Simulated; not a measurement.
Ru(C5H4NH2)2 (C₁₀H₁₂N₂Ru). The state is a singlet with charge 0. Geometry PBE-D4/def2-SVP, basis def2-TZVP.

```
run  HOMO (eV)  LUMO (eV)
  A      -3.90      -0.33
  B      -5.17       0.77
  C      -4.10      -0.57
  D      -5.30       0.92
  E      -4.04      -0.09
```

In the def2 sets Ru takes a core potential; there is no spin–orbit coupling.

Problem. The runs used LDA (SPW92), PBE, PBE0, r2SCAN, r2SCAN0. Estimate which is which.

Solution. A PBE (0 % exact exchange); B PBE0 (25 % exact exchange); C LDA (SPW92) (0 % exact exchange); D r2SCAN0 (25 % exact exchange); E r2SCAN (0 % exact exchange). Exact exchange lowers occupied and raises empty levels; among semilocal functionals meta-GGAs tend to open the gap a little, and such runs are hard to tell apart. The gap grows from 3.52 eV (LDA (SPW92)) to 6.22 eV (r2SCAN0).

Run times: 5 timed runs behind this (inputs of 25 atoms) took 8.5 to 47 s of wall time each (median 27 s), on 4 threads of Arm Neoverse V2. Among them: PBE-D4/def2-TZVP single point, 15 s. The hosts were shared, and the program was a development build.
